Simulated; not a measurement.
Reaction (atomization): `CB1[SiH2]C[SiH2]1` → B• + 2 C• + 9 H• + 2 Si•

Computed with an electronic-structure code on PBE0-D4/def2-TZVP structures; ΔE is electronic, products minus reactants. CCSD(T)/CBS adds triple-zeta CCSD(T) − MP2 to the extrapolated MP2 energy (def2 sets, frozen cores). This one scheme is used for every species, atoms too. Functionals use def2-TZVPP. B3LYP here is the variant with VWN-RPA as its local correlation; programs differ in this. No spin–orbit coupling; open shells (•) take unrestricted orbitals. Spin–orbit coupling would lower the free atoms: a little for B, C, Si.

| level | ΔE (eV) | difference from CCSD(T)/CBS |
| --- | --- | --- |
| r2SCAN-D4 | 51.08 | 0.40 |
| B3LYP-D4 | 50.81 | 0.13 |
| PBE0 | 50.70 | 0.02 |
| B3LYP | 50.26 | -0.42 |
| HF/def2-TZVPP | 38.81 | -11.87 |
| MP2/def2-TZVPP | 49.74 | -0.94 |
| CCSD(T)/def2-TZVPP | 49.53 | -1.15 |
| MP2/def2-QZVPP | 50.42 | -0.26 |
| SCS-MP2/def2-QZVPP | 50.57 | -0.11 |
| MP2/CBS(def2) | 50.90 | 0.22 |
| CCSD(T)/CBS | 50.68 | 0 |

Largest T1 diagnostic among the species: 0.014.

From PBE to PBE0 (25 % exact exchange), in def2-TZVPP and without D4, ΔE moves by −0.24 eV: exact exchange takes away binding that semilocal exchange gives to molecules. In def2-TZVPP, CCSD(T) changes the Hartree–Fock value by +10.72 eV (the triples alone add +0.57 eV) and MP2 changes it by +10.93 eV; breaking electron pairs costs correlation energy, which Hartree–Fock lacks. The D4 term adds +0.55 eV with B3LYP and +0.29 eV with PBE0; it sums over pairs of atoms, weighted by their polarisabilities, and B3LYP, whose exchange is more repulsive, gets the larger term.

For atomizations the MP2-based limit and the directly extrapolated one differ by several kJ/mol either way, and by 10 to 25 for some Ge, Se and Sn compounds, so smaller differences from it don't rank the levels.

Wall times of runs on species here (14 atoms): PBE0-D4/def2-TZVPP single point, 6.5 s; r2SCAN-D4/def2-TZVPP single point, 9 s; B3LYP-D4/def2-TZVPP single point, 11 s; MP2/def2-QZVPP single point, 57 s; PBE0-D4/def2-TZVP relaxation, 96 s; CCSD(T)/def2-TZVPP single point, 16 min. They ran on 4 threads of Arm Neoverse V1. The hosts were shared with other jobs. The program was a development build.
